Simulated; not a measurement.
Input (PBE0/def2-QZVPP): A basis named .json is the Basis Set Exchange file of that set.

Input:
```yaml
crystal:
  periodic: [false, false, false]
  atoms:
    - {symbol: C, position_ang: [-0.00000000, -0.00000000, -1.88659538]}
    - {symbol: C, position_ang: [-0.00000000, -0.00000000, -0.68177999]}
    - {symbol: C, position_ang: [0.00000000, 0.00000000, 0.68177999]}
    - {symbol: C, position_ang: [0.00000000, 0.00000000, 1.88659538]}
    - {symbol: H, position_ang: [-0.00000000, -0.00000000, -2.94883252]}
    - {symbol: H, position_ang: [0.00000000, 0.00000000, 2.94883252]}
basis:
  gaussian:
    orbitals: def2-QZVPP.json
hamiltonian:
  xc: {name: PBE0}
```

Output:

```
WARN dft: RAYON_NUM_THREADS=1 ignored (pool sized by the plan → 1); use --threads N
Functional definition: PBE0
integrals: 0.13 GiB planned
800 factors; their error is unknown
mean field: 1.45 GiB planned
mean field evaluation 1: about -4167.2083 eV, gradient 5.0e1 eV
mean field evaluation 2: about -4167.6761 eV, gradient 4.5e1 eV
mean field evaluation 4: about -4172.9286 eV, gradient 2.7e0 eV
mean field evaluation 8: about -4172.9443 eV, gradient 1.0e-2 eV
mean field evaluation 16: about -4172.9488 eV, gradient 6.2e-5 eV
mean field -4172.94880235 eV, -153.3530399601 hartree, gradient 6.2e-5 eV, S^2 0.000000; 0 other end points of the search recorded, 0 dependent functions left out
reference -4172.94883167 eV, -153.3530410375 hartree; 13, 13 occupied and 275, 275 virtual orbitals, 800 factors
Total energy: -4172.94883167 eV, -153.3530410375 hartree
```
